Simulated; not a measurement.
Here is a job for the program on iodine monochloride in its triplet state, an excited state (the molecule's ground state is a singlet), at a fixed geometry.
Input:
```yaml
crystal:
  periodic: [false, false, false]
  atoms:
    - {symbol: Cl, position_ang: [-0.00000000, -0.00000000, -2.11796384]}
    - {symbol: I, position_ang: [0.00000000, 0.00000000, 0.67934689]}
basis:
  gaussian:
    orbitals: STO-3G
hamiltonian:
  xc: cam_b3lyp
magnetization: {spin_polarized: true, initial_magnetization: 2}
```

Problem. What does this run give for the total energy?

Solution. 
```json
{
 "total_energy": "-7308.1615 Eh"
}
```
